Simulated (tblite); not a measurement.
C₄H₆FO₃Si (doublet state).
Numbering: `[O:1]=[C:2]1[O:3][CH2:4][O:5][CH2:6][C:7]1[SiH2:8][F:9]` (hydrogens: H10, H11 on C4; H12, H13 on C6; H14, H15 on Si8)

Structure used (GFN2-xTB), in Å, numbered top down from 1:
```
atom  x, y, z in Å
O1    -0.9864   -1.0368   -2.1596
C2    -0.1184   -0.6720   -1.3848
O3     1.1878   -0.9256   -1.6521
C4     2.1188   -0.3243   -0.7801
O5     1.7923   -0.4719    0.5575
C6     0.5764    0.1796    0.8695
C7    -0.4535    0.0070   -0.1714
Si8   -2.2693    0.4296   -0.0579
F9    -2.3609    1.2496    1.3351
H10    3.0693   -0.8361   -0.9460
H11    2.2131    0.7462   -1.0453
H12    0.2473   -0.2249    1.8337
H13    0.7543    1.2615    1.0274
H14   -3.1036   -0.7435    0.1348
H15   -2.6718    1.3695   -1.0884
```

All values are computed: GFN2-xTB (tblite) harmonic vibrations without scaling, gas phase. The method is semi-empirical: single wavenumbers can be off by several per cent or more. Modes of hydrogen on silicon can be 10 to 20 % off. One conformer, not necessarily the lowest. Open shells enter through the occupations alone, without spin polarisation, and single modes of such species can be off by tens of per cent.

Harmonic wavenumbers (cm⁻¹): 59.3, 78.9, 95.4, 140.9, 186.9, 206.1, 316.7, 377.0, 468.9, 488.8, 519.8, 563.5, 612.5, 639.2, 709.2, 738.3, 771.2, 792.9, 870.4, 948.5, 988.3, 1021.2, 1064.2, 1109.5, 1154.3, 1194.6, 1244.6, 1289.4, 1311.9, 1349.0, 1402.2, 1449.4, 1624.4, 2342.9, 2360.1, 2767.9, 2811.1, 2922.9, 2999.4.

A = 2426, B = 1032, C = 749.6 MHz; mass 149.007 u (most abundant isotopes); point group C1, symmetry number 1; spin multiplicity 2.

**Question.** What is the zero-point energy?

**Answer.** ½Σν̃ = 20996 cm⁻¹ = 60.03 kcal/mol.

**Question.** Entropy at 350 K, 1 bar (ideal gas, RRHO, classical rotation)?

**Answer.** Translation 41.73, rotation 30.01, vibration 31.51, spin (R ln 2) 1.38: S = 104.6 cal/(mol K).

**Question.** And Cp and H(350 K) − H(0)?

**Answer.** Cp = 40.47 cal/(mol K), of which vibrations give 32.53 (their classical limit is 39 R = 77.5); H(350 K) − H(0) = 8.58 kcal/mol without the zero-point energy, 5.79 from vibrations.

**Question.** Which modes carry the vibrational entropy at 350 K?

**Answer.** 59.3 cm⁻¹: 4.80; 78.9 cm⁻¹: 4.23; 95.4 cm⁻¹: 3.86; 140.9 cm⁻¹: 3.10; 186.9 cm⁻¹: 2.56; 206.1 cm⁻¹: 2.38 cal/(mol K); the other 33 give 10.58 together.

**Question.** Blend soft modes into free rotors: weight 1/[1 + (100 cm⁻¹/ν̃)⁴] for the oscillator and the rest for a rotor with moment μB/(μ + B), μ = h/(8π²ν), B = 10⁻⁴⁴ kg m². What vibrational entropy results?

**Answer.** 29.14 cal/(mol K) in place of 31.51, which changes −T·S at 350 K by +0.83 kcal/mol.

Hindered rotation and anharmonicity are outside this model. Other conformers, if any are populated, would add a mixing term that is left out. The structure is chiral; the term R ln 2 for an equal mix with its mirror image is left out.

Run time: the GFN2-xTB harmonic vibrations run behind this (15 atoms in its input) took 0.43 s of wall time on one thread of Arm Neoverse V2, with a peak memory of 0.18 GiB. The host was shared with other jobs, which can slow a run.
